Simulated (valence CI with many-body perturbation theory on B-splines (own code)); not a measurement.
**Forbidden lines of At⁴⁶⁺**

Calculated by valence CI with perturbative core correlation (CI+MBPT): three valence electrons over a frozen Dirac-Fock core [Kr], a basis of 7 s, 7 p, 8 d, 6 f, 4 g, 1 h functions for each j, with the one-electron correlation potential Σ1 (screened to all orders), the two-electron term Σ2, the three-electron term Σ3, Breit, model QED; selected single and double excitations, second order for the rest, scaled by the run's own slope (own B-spline code, finite nucleus).

The last digits are not significant, and no measured levels were compared; by estimate large intervals hold to a few tenths of a per cent, small ones and those within an open d or f shell to about a per cent. The list stops below the first excitations out of the core.

Lines 1 to 50 of 51 in falling wavelength, among levels below 159.76 eV, chosen from the decays that carry over 1 % of a level's rate. Wavelengths and rates use the calculated energies. Electric multipoles are in the length gauge, E1 and E2 with the static RPA response of the core. Weak lines are less certain than strong ones. Lines between different terms over intervals too small for the method are left out, as are lines whose strength nearly cancels. The highest levels of a list are the least certain. Branching is blank where the lifetime is uncertain.

Levels are named by their leading jj configuration (3d3/2^4 stands for four electrons in 3d with j = 3/2), which in mixed levels can hold well under half, so a name can repeat and another be missing. Letters in brackets count levels of one name in rising energy.

```csv
λ vac (nm),Upper,Lower,Type,A (s⁻¹),Branch %
246.2,(4d3/2^2 4d5/2) J=7/2,(4d3/2^2 4d5/2) J=5/2 [a],M1,7.65e+02,72.7
243.7,(4d3/2^2 4d5/2) J=9/2,(4d3/2^2 4d5/2) J=5/2 [a],E2,2.11e-04,
111.4,(4d3/2^2 4d5/2) J=5/2 [b],(4d3/2^2 4d5/2) J=7/2,M1,7.73e+02,1.7
92.04,(4d3/2^2 4d5/2) J=5/2 [b],(4d3/2^2 4d5/2) J=3/2,M1,3.19e+03,6.8
76.68,(4d3/2^2 4d5/2) J=5/2 [b],(4d3/2^2 4d5/2) J=5/2 [a],M1,1.12e+03,2.4
45.67,(4d5/2^3) J=3/2,(4d3/2 4d5/2^2) J=3/2 [b],M1,2.92e+04,2.7
45.54,(4d3/2 4d5/2^2) J=3/2 [a],(4d3/2^2 4d5/2) J=5/2 [b],M1,2.25e+04,2.2
42.67,(4d3/2 4d5/2^2) J=5/2 [a],(4d3/2^2 4d5/2) J=5/2 [b],M1,1.18e+05,20.9
38.73,(4d5/2^3) J=5/2,(4d3/2 4d5/2^2) J=3/2 [b],M1,6.82e+04,5.2
37.00,(4d3/2 4d5/2^2) J=5/2 [b],(4d3/2^2 4d5/2) J=5/2 [b],M1,1.55e+05,46.2
36.75,(4d3/2 4d5/2^2) J=7/2 [b],(4d3/2^2 4d5/2) J=5/2 [b],M1,4.08e+04,15.3
36.52,(4d3/2 4d5/2^2) J=7/2 [a],(4d3/2^2 4d5/2) J=7/2,M1,1.70e+05,18.9
36.13,(4d5/2^3) J=9/2,(4d3/2 4d5/2^2) J=11/2,M1,3.74e+04,3.6
35.70,(4d3/2^2 4d5/2) J=5/2 [a],(4d3/2^3) J=3/2,M1,5.07e+05,100.0
34.12,(4d3/2 4d5/2^2) J=9/2,(4d3/2^2 4d5/2) J=9/2,M1,3.34e+05,63.3
34.07,(4d3/2 4d5/2^2) J=9/2,(4d3/2^2 4d5/2) J=7/2,M1,1.93e+05,36.6
33.77,(4d5/2^3) J=3/2,(4d3/2 4d5/2^2) J=5/2 [b],M1,3.63e+04,3.3
33.12,(4d3/2^2 4d5/2) J=3/2,(4d3/2^3) J=3/2,M1,3.99e+05,99.9
32.55,(4d3/2 4d5/2^2) J=3/2 [a],(4d3/2^2 4d5/2) J=1/2,M1,1.08e+05,10.5
31.89,(4d5/2^3) J=9/2,(4d3/2 4d5/2^2) J=9/2,M1,4.16e+05,39.6
31.80,(4d3/2 4d5/2^2) J=7/2 [a],(4d3/2^2 4d5/2) J=5/2 [a],M1,7.29e+05,80.9
31.36,(4d3/2 4d5/2^2) J=1/2,(4d3/2^2 4d5/2) J=1/2,M1,6.40e+05,93.6
31.18,(4d3/2^2 4d5/2) J=7/2,(4d3/2^3) J=3/2,E2,2.88e+02,27.3
30.97,(4d3/2^2 4d5/2) J=1/2,(4d3/2^3) J=3/2,M1,1.49e+05,99.3
30.85,(4d3/2 4d5/2^2) J=5/2 [a],(4d3/2^2 4d5/2) J=7/2,M1,2.19e+04,3.9
30.46,(4d3/2 4d5/2^2) J=3/2 [a],(4d3/2^2 4d5/2) J=3/2,M1,6.25e+05,60.5
30.31,(4d3/2 4d5/2^2) J=11/2,(4d3/2^2 4d5/2) J=9/2,M1,2.09e+05,99.8
30.12,(4d5/2^3) J=3/2,(4d3/2 4d5/2^2) J=5/2 [a],M1,3.54e+05,32.2
30.01,(4d5/2^3) J=9/2,(4d3/2 4d5/2^2) J=7/2 [a],M1,5.87e+05,56.0
29.98,(4d5/2^3) J=5/2,(4d3/2 4d5/2^2) J=7/2 [b],M1,1.24e+05,9.5
29.84,(4d5/2^3) J=3/2,(4d3/2 4d5/2^2) J=1/2,M1,2.67e+05,24.2
29.82,(4d5/2^3) J=5/2,(4d3/2 4d5/2^2) J=5/2 [b],M1,1.96e+05,15.0
29.42,(4d3/2 4d5/2^2) J=1/2,(4d3/2^2 4d5/2) J=3/2,M1,4.04e+04,5.9
29.16,(4d3/2 4d5/2^2) J=5/2 [a],(4d3/2^2 4d5/2) J=3/2,M1,3.62e+05,64.4
28.84,(4d5/2^3) J=3/2,(4d3/2 4d5/2^2) J=3/2 [a],M1,4.10e+05,37.2
28.78,(4d3/2 4d5/2^2) J=3/2 [b],(4d3/2^2 4d5/2) J=5/2 [b],M1,3.37e+05,66.2
28.57,(4d3/2 4d5/2^2) J=3/2 [a],(4d3/2^2 4d5/2) J=5/2 [a],M1,2.74e+05,26.5
27.78,(4d3/2 4d5/2^2) J=5/2 [b],(4d3/2^2 4d5/2) J=7/2,M1,1.63e+05,48.5
27.66,(4d3/2 4d5/2^2) J=7/2 [b],(4d3/2^2 4d5/2) J=9/2,M1,9.19e+04,34.4
27.63,(4d3/2 4d5/2^2) J=7/2 [b],(4d3/2^2 4d5/2) J=7/2,M1,1.13e+05,42.4
27.42,(4d3/2 4d5/2^2) J=5/2 [a],(4d3/2^2 4d5/2) J=5/2 [a],M1,5.87e+04,10.4
26.93,(4d5/2^3) J=5/2,(4d3/2 4d5/2^2) J=5/2 [a],M1,3.34e+05,25.7
25.91,(4d5/2^3) J=5/2,(4d3/2 4d5/2^2) J=3/2 [a],M1,3.75e+05,28.8
24.96,(4d3/2 4d5/2^2) J=5/2 [b],(4d3/2^2 4d5/2) J=5/2 [a],M1,1.49e+04,4.5
24.84,(4d3/2 4d5/2^2) J=7/2 [b],(4d3/2^2 4d5/2) J=5/2 [a],M1,1.79e+04,6.7
24.36,(4d3/2^2 4d5/2) J=5/2 [b],(4d3/2^3) J=3/2,M1,4.12e+04,88.0
24.36,(4d3/2^2 4d5/2) J=5/2 [b],(4d3/2^3) J=3/2,E2,5.14e+02,1.1
23.72,(4d5/2^3) J=5/2,(4d3/2 4d5/2^2) J=7/2 [a],M1,1.99e+05,15.3
22.99,(4d3/2 4d5/2^2) J=3/2 [b],(4d3/2^2 4d5/2) J=1/2,M1,7.94e+03,1.6
21.93,(4d3/2 4d5/2^2) J=3/2 [b],(4d3/2^2 4d5/2) J=3/2,M1,5.46e+04,10.7
```

Cost: the calculation behind this took 33 s (wall time) on one thread of Intel Xeon at 2.3 GHz. The host was shared with other jobs, which can slow a run.
